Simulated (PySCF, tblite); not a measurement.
Isomers of C7H11S (doublet state), one GFN2-xTB conformer each. Single-point energies are computed at B3LYP/pcH-1 (PySCF, gas phase, no added dispersion term), electronic only. GFN2-xTB treats the open shell by occupation alone, and not every SCF solution was tested for stability.

```
                      SMILES  GFN2-xTB relative energy (kcal/mol)
SC[C@@H]1[CH][C@H]2C[C@H]2C1                                  0.0
              C=C/[C]=C\CCSC                                 31.8
          [CH2]SCC12CC(C1)C2                                 31.6
```

Conformers: `[SH:1][CH2:2][C@@H:3]1[CH:4][C@H:5]2[CH2:6][C@H:7]2[CH2:8]1` (doublet state) with H–S1–C2–C3 -64°, S1–C2–C3–C4 -173°, C2–C3–C4–C5 -138°, C3–C4–C5–C6 -53°, C4–C5–C6–C7 95°, C5–C6–C7–C8 -97°; `[CH2:1]=[CH:2]/[C:3]=[CH:4]\[CH2:5][CH2:6][S:7][CH3:8]` (doublet state) with C3–C4–C5–C6 -115°, C4–C5–C6–S7 -176°, C5–C6–S7–C8 -74°; `[CH2:1][S:2][CH2:3][C@@:4]12[CH2:5][C@@H:6]([CH2:7]1)[CH2:8]2` (doublet state) with H–C1–S2–C3 27° and -179°, C1–S2–C3–C4 -84°, S2–C3–C4–C5 -179°.

**Question.** What does B3LYP/pcH-1 give for the same structures?

**Answer.** 
```
                      SMILES  B3LYP/pcH-1 E (Eh)  B3LYP/pcH-1 (kcal/mol)  GFN2-xTB (kcal/mol)  point group
SC[C@@H]1[CH][C@H]2C[C@H]2C1          -671.49712                     0.0                  0.0           C1
              C=C/[C]=C\CCSC          -671.48825                     5.6                 31.8           C1
          [CH2]SCC12CC(C1)C2          -671.44534                    32.5                 31.6           C1
```

Both levels put the same isomer lowest; measured from each level's own lowest isomer, the values differ by up to 26.2 kcal/mol (C=C/[C]=C\CCSC: 31.8 against 5.6). As drawn, the lowest has a three-membered ring and an S–H bond, which the highest lacks; the highest has a four-membered ring and a quaternary carbon, which the lowest lacks.

**Question.** What happens when harmonic zero-point energies from GFN2-xTB frequencies are added?

**Answer.** 
| SMILES | ZPE (kcal/mol) | electronic (kcal/mol) | with ZPE (kcal/mol) |
| --- | --- | --- | --- |
| SC[C@@H]1[CH][C@H]2C[C@H]2C1 | 97.9 | 0.0 | 0.0 |
| C=C/[C]=C\CCSC | 96.2 | 5.6 | 3.9 |
| [CH2]SCC12CC(C1)C2 | 99.2 | 32.5 | 33.8 |

The zero-point energies span 3.0 kcal/mol. The order is unchanged.

Wall-clock times with 19 atoms in the input: PySCF (3 runs), 2.3 to 4.5 min each. They ran on one thread of Arm Neoverse V2 or Intel Xeon at 2.5 GHz. Each time covers all that its run computed. The hosts were shared with other jobs.
